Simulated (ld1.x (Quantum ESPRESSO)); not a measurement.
Results of a calculation; reference values are marked as such.
# Pseudopotentials across the periodic table

Generated with ld1.x 7.5 (TM, RRKJ, ultrasoft, PAW), atompaw 4.2 or ONCVPSP 4.0.1. The cutoff is in Ry: for ld1.x and atompaw files where the sum of valence levels is converged to 10 mRy in a Bessel basis, for ONCV files where the hardest occupied wave has 1 mHa per electron of residual kinetic energy. The error is the largest all-electron minus pseudo excitation energy over each file’s own four to seven test configurations (ionisations up to +4, promotions, holes and added fractions of an electron), all of which were solved. The labels leave out finer settings (local radius, basis sizes, second energies), which also bear on the numbers. Spin-polarised tests are not counted. The rows are a selection from randomly drawn settings: files with unsolved tests, undetermined cutoffs or missed reference levels are left out.

A true bound ghost makes a file unfit for plane-wave use even where its test errors are small: the radial tests pick states by their node count and pass the ghost by.

```tsv
element	potential	cutoff (Ry)	largest error (meV)	bound ghosts
Ne	TM, LDA (PZ), scalar-relativistic, rc 0.60/0.90 (sp), local s, core correction yes, reference 2s2 2p6	230	+457	none
Al	ultrasoft, LDA (PZ), scalar-relativistic, rc 2.35/2.45 (sp), local smoothed, core correction yes, reference 3s2 3p0.5	6	-5.4	none
Cr	TM, PBE, scalar-relativistic, rc 2.45/2.30/2.20 (spd), local smoothed, core correction no, reference 3d5 4s0.5 4p0	50	-26	none
Ce	TM, LDA (PZ), scalar-relativistic, rc 2.45/2.20/2.60 (spd), local smoothed, core correction no, reference 5s2 5p6 5d0 6s0 6p0	25	+1379	none
Dy	TM, PBE, scalar-relativistic, rc 3.00/3.65/3.35 (spd), local smoothed, core correction yes, reference 5d1 6s0 6p0	15	-107	s
Re	TM semilocal, PBE, scalar-relativistic, rc 2.60/3.40/1.55 (spd), local d, core correction no, reference 5d5 6s1 6p0	35	+84	none
Rn	TM, PBEsol, scalar-relativistic, rc 1.65/1.70/1.00 (spd), local s, core correction yes, reference 5d10 6s2 6p5	110	-223	none
```

(1) Fill in the row for C: PAW, PBE, scalar-relativistic, rc 1.00/1.70/1.25 (spd), local smoothed, core correction yes, reference 2s2 2p1.

Answers

(1) cutoff 30 Ry, largest error -14 meV, bound ghosts: none.

Time and hardware: 8 timed runs behind this took 0.69 to 2 s of wall time each (median 1.8 s), on one thread (processor not recorded).
